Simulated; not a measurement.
The numbers below are computed, except where a source is named.
Species: Lr13+. Configuration: [Rn] 5f4. Code: a radial shooting solver on a logarithmic mesh with Libxc functionals. Model: non-relativistic Kohn-Sham, LDA (Slater exchange, Perdew-Wang correlation), spin-unpolarised, spherical densities, point nucleus; relativity is left out, which matters for an element this heavy.

Radial electron density D(r) = 4 pi r^2 rho(r):

```
   r/bohr * D(r) (the largest magnitude, 196, reaches the edge; | marks zero)
 0.000863 | *
 0.001151 |  *
 0.001523 |    *
 0.002031 |       *
 0.002688 |           *
 0.003585 |                *
 0.004743 |                       *
 0.006326 |                              *
  0.00837 |                                   *
  0.01116 |                                     *
  0.01477 |                                   *
   0.0197 |                                  *
  0.02607 |                                       *
  0.03477 |                                                 *
    0.046 |                                                      *
  0.06135 |                                                 *
  0.08118 |                                                *
   0.1083 |                                                      *
   0.1433 |                                              *
   0.1911 |                                     *
   0.2548 |                                          *
   0.3372 |                             *
   0.4497 |               *
    0.595 |              *
   0.7936 |        *
     1.05 |    *
    1.401 |  *
    1.853 |*
    2.472 *
     3.27 *
```

D(r) has 5 maxima, at r = 0.0111, 0.0453, 0.112, 0.255, 0.558 bohr, and minima at 0.0185, 0.0732, 0.190, 0.491 bohr, inside which lie 1.89, 11.39, 31.14, 62.45 electrons.

Run time: the calculation behind this took 0.13 s of wall time on one thread (processor not recorded).
